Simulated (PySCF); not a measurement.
**AtC and its ions**

PBE; PySCF, scalar-relativistic core potentials, basis sets At aug-cc-pVDZ-PP with ECP60, C aug-cc-pVDZ. Neutral (UKS): doublet (π ↑), Re = 2.161 Å, ωe = 578 cm⁻¹, De = 3.20 eV, HOMO -4.95 eV, LUMO -4.68 eV.

AtC⁻ (UKS): triplet (π ↑↑), Re = 2.371 Å, ωe = 375 cm⁻¹. The energies at the minima are -300.39094 hartree for AtC and -300.45730 for AtC⁻.

Problem. Work out the adiabatic electron affinity, without and with harmonic zero-point energies (1 hartree = 27.2114 eV, 1 eV = 8065.5 cm⁻¹), and the change of the bond length.

Solution. At PBE: 0.06636 hartree = 1.806 eV between the minima; the zero-point term (578.0 − 375.0)/2 cm⁻¹ = +0.013 eV makes it 1.818 eV. Re changes by +21.0 pm against the neutral. The electron enters a π orbital, and the longer bond of the ion fits an antibonding orbital, or a change in how ionic the bond is.

Spin–orbit coupling is left out, which matters for elements this heavy, above all for dissociation energies. The highest Kohn–Sham level is positive in this anion. Much of that is self-interaction error, but it also means that the finite basis helps to hold the extra electron. States were picked by a PBE0 search and need not be the measured ground states.
